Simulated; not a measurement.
One start relaxed at several levels (unnamed code in def2-TZVP with def2 ECPs; correlated levels with the program's default frozen cores; the program runs unrestricted): [TlCl]+, multiplicity 2.

```xyz
2

Tl    -0.7855    -0.6821    -0.7671
Cl     0.7855     0.6821     0.7671
```
Charge +1, spin multiplicity 2.

CCSD(T) started from a stationary point reached with PBE0/def2-TZVP with def2 ECPs. Bonds are judged by distance (1.2 times the sum of covalent radii, 1.32 for bridging hydrogen, 1.5 where pieces are held stiffly; atoms across a flat four-ring of two O, N, S or halogen bridges, and doubly bridged s-block atoms, are not joined).

The multiplicity alone is fixed; the levels may sit in different spatial states.

```
level         first stationary point  lowering from it (kcal/mol)                                                          final structure  point group  lowest mode (cm⁻¹)  rough cost (core-s, shared machine)
------------  ----------------------  ---------------------------  -----------------------------------------------------------------------  -----------  ------------------  -----------------------------------
PBE                          minimum                          0.0                                                               same bonds          C∞v                 181                                   50
r2SCAN                       minimum                          0.0                                                               same bonds          C∞v                 182                                  100
B3LYP (VWN5)                 minimum                          0.0                                                               same bonds          C∞v                 104                                   80
PBE0                         minimum                          0.0                                                               same bonds          C∞v                 159                                   60
CCSD(T)                      minimum                          0.0  unit of Tl + Cl held by a long Tl···Cl bond of 3.30 Å (total charge +1)          C∞v                  78      3000 (from a pre-relaxed start)
```

No other multiplicity that converged ends lower. Spin–orbit coupling is left out, which matters for heavy atoms.
PBE: At the end point <S²> = 0.75.
r2SCAN, B3LYP (VWN5), PBE0: At the end point <S²> = 0.76.
CCSD(T): At the end point <S²> of the reference = 0.76.
CCSD(T): Frozen orbitals beyond the core potentials: 9.
CCSD(T): Which piece holds the charge and spin is not read from the run.
